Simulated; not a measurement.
Minus the highest occupied eigenvalue as an estimate of the ionisation energy, At60+ to At79+. The LB94 potential has the -1/r tail that LDA and GGA lack but no energy functional. Method: Dirac Kohn-Sham, LB94 model potential, spin-unpolarised, spherical densities, finite nucleus; open shells fill j = l - 1/2 first; Fermi nuclear charge, rms radius 5.5391 fm; computed with a radial shooting solver on a logarithmic mesh with Libxc functionals.

species  configuration   HOMO  -e(HOMO) (eV)  <r> (bohr)  IE, NIST (eV)    kind
At60+         [Ar] 3d7  3d5/2         6419.5       0.147           6445  theory
At61+         [Ar] 3d6  3d5/2         6578.3       0.146           6604  theory
At62+         [Ar] 3d5  3d5/2         6738.5       0.145           6759  theory
At63+         [Ar] 3d4  3d3/2         7047.2       0.139           7068  theory
At64+         [Ar] 3d3  3d3/2         7215.0       0.138           7230  theory
At65+         [Ar] 3d2  3d3/2         7384.4       0.138           7410  theory
At66+         [Ar] 3d1  3d3/2         7555.1       0.137           7570  theory
At67+             [Ar]  3p3/2         8031.6       0.159           8030  theory
At68+     [Ne] 3s2 3p5  3p3/2         8179.9       0.159           8180  theory
At69+     [Ne] 3s2 3p4  3p3/2         8329.0       0.158           8330  theory
At70+     [Ne] 3s2 3p3  3p3/2         8479.1       0.157           8480  theory
At71+     [Ne] 3s2 3p2  3p1/2         9355.3       0.143           9330  theory
At72+     [Ne] 3s2 3p1  3p1/2         9520.8       0.142           9500  theory
At73+         [Ne] 3s2  3s1/2         9876.0       0.152           9830  theory
At74+         [Ne] 3s1  3s1/2        10031.6       0.151           9990  theory
At75+             [Ne]  2p3/2          21193      0.0600          21210  theory
At76+     [He] 2s2 2p5  2p3/2          21588      0.0597          21600  theory
At77+     [He] 2s2 2p4  2p3/2          21986      0.0594          22030  theory
At78+     [He] 2s2 2p3  2p3/2          22385      0.0591          22420  theory
At79+     [He] 2s2 2p2  2p1/2          25617      0.0500          25580  theory

Reference values: NIST Atomic Spectra Database (exp. = measured, semi-emp. = semi-empirical, theory = theoretical value adopted there). Spin polarisation and multiplet splitting are left out.

Beside tabulated values, note that spin-unpolarised runs miss the spin-polarisation part of the exchange energy of open shells.

Cost: 20 timed runs behind this took 0.07 to 0.14 s of wall time each (median 0.1 s), on one thread (processor not recorded).
